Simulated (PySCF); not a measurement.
A series of related molecules.

All values: CAM-B3LYP/def2-SVPD (PySCF) at GFN2-xTB geometries, gas phase, one conformer each. Core orbitals are frozen in the response; Δα² is half the sum of the squared differences of the principal polarisabilities.

**Question.** Rank by HOMO energy, highest first.
A. `C#Cc1pc(C)oc1Cl`
B. `C#Cc1pc(C)oc1C#N`
C. `C#CC1=C(C=O)OC(C)=P1`
D. `Cc1occ(C=C)p1`

**Answer.** D (-7.70 eV), A (-7.87 eV), C (-8.29 eV), B (-8.41 eV).

**Question.** Rank by dipole moment, lowest first.
A. `[CH2:1]=[CH:2][c:3]1[cH:4][o:5][c:6]([CH3:7])[p:8]1` with C1–C2–C3–C4 180°
B. `CC1=PC(C(F)(F)F)=CO1`
C. `C#Cc1pc(C)oc1Cl`
D. `C(#N)c1oc(C)pc1C#C`

**Answer.** A (1.08 D), C (1.43 D), B (3.64 D), D (4.00 D).

All values together:

```
            SMILES                     change   formula  μ (D)  HOMO (eV)  LUMO (eV)  α (Å³)  Δα (Å³)  electrons  α per electron (Å³)
     C#Cc1coc(C)p1                     parent    C6H5OP   1.45      -7.89       0.14   14.36    10.65         64                0.224
  C#Cc1pc(C)oc1C=O          H replaced by CHO   C7H5O2P   3.69      -8.29      -1.31   17.26    12.19         78                0.221
  C#Cc1pc(C)oc1C#N           H replaced by CN   C7H4NOP   4.00      -8.41      -1.06   17.16    11.52         76                0.226
   C#Cc1pc(C)oc1Cl           H replaced by Cl  C6H4ClOP   1.43      -7.87      -0.11   16.55    10.56         80                0.207
Cc1occ(C(F)(F)F)p1    ethynyl replaced by CF3  C5H4F3OP   3.64      -8.29      -0.17   12.67     5.95         84                0.151
     C=Cc1coc(C)p1  ethynyl replaced by vinyl    C6H7OP   1.08      -7.70       0.14   14.71     9.64         66                0.223
```

Conformers: `[CH:1]#[C:2][c:3]1[p:4][c:5]([CH3:6])[o:7][c:8]1[CH:9]=[O:10]` with O7–C8–C9–O10 180°; `[CH2:1]=[CH:2][c:3]1[cH:4][o:5][c:6]([CH3:7])[p:8]1` with C1–C2–C3–C4 180°.

**Question.** Give the shifts from the parent, `C#Cc1coc(C)p1`.

**Answer.** 
```csv
SMILES,change in μ (D),change in HOMO (eV),change in LUMO (eV),change in mean α (Å³)
C#Cc1pc(C)oc1C=O,+2.24,-0.40,-1.45,+2.90
C#Cc1pc(C)oc1C#N,+2.55,-0.52,-1.20,+2.80
C#Cc1pc(C)oc1Cl,-0.02,+0.02,-0.25,+2.19
Cc1occ(C(F)(F)F)p1,+2.19,-0.40,-0.31,-1.69
C=Cc1coc(C)p1,-0.37,+0.19,0.00,+0.35
```

**Question.** How closely does the mean polarisability follow the number of electrons in this set?

**Answer.** The correlation coefficient is 0.09; α per electron runs from 0.151 to 0.226 Å³.

Run times: 6 timed runs behind this (TDDFT CAM-B3LYP/def2-SVPD; inputs of 13 to 15 atoms) needed 42 s to 3.1 min of wall time each (median 1.8 min), on one thread of Arm Neoverse V1 (where recorded). Some hosts were shared with other jobs.
